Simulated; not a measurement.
Reactions of `NB(Cl)O[SiH3]`.

Computed with an electronic-structure code on PBE0-D4/def2-TZVP structures; ΔE is electronic, products minus reactants. CCSD(T)/CBS is the MP2 limit (def2-TZVPP, def2-QZVPP) plus CCSD(T) − MP2 in def2-TZVPP, frozen cores. This one scheme is used for every species. For Br, Se outer-core shells are correlated without core-valence functions, which leaves a few kJ/mol of doubt a bond. Scalar relativity is left out up to krypton. Each species was taken in one conformer, which may not be the lowest.

Question: Order these by ΔE at CCSD(T)/CBS, lowest first. (Estimate.)
A. `NB(Cl)O[SiH3]` + `[AlH2][SeH]` → `[AlH2][Se][SiH3]` + `NB(O)Cl`
B. `NB(Cl)O[SiH3]` → `NB(O)Cl` + `[SiH2]`
C. `NB(Cl)O[SiH3]` + HBr → `[SiH3]OB(Cl)Br` + NH₃
D. `NB(Cl)O[SiH3]` + H₂ → `NBO[SiH3]` + HCl
E. `NB(Cl)O[SiH3]` + `SCCS` → `NB(S)Cl` + `[SiH3]OCCS`
F. `NB(Cl)O[SiH3]` + HBr → `NB(Cl)Br` + `O[SiH3]`
G. `NB(Cl)O[SiH3]` + H₂O → `OB(Cl)O[SiH3]` + NH₃
H. `NB(Cl)O[SiH3]` + HBr → `NB(Br)O[SiH3]` + HCl

Answer: G (-21.5 kJ/mol), H (-3.9 kJ/mol), A (+15.8 kJ/mol), C (+30.2 kJ/mol), F (+41.1 kJ/mol), D (+59.0 kJ/mol), E (+93.7 kJ/mol), B (+317.4 kJ/mol).

Largest T1 diagnostic: 0.014, for `[SiH2]`.

Wall-clock times of runs on species here (2 to 13 atoms): PBE0-D4/def2-TZVPP single point (19 runs), 0.05 to 4.9 s each; PBE0-D4/def2-TZVP vibrational analysis (18 runs), 0.15 s to 4.7 min each. They ran on 2 to 4 threads of various AMD EPYC, Arm Neoverse and Intel Xeon processors (where recorded). Some hosts were shared, and the program was a development build.
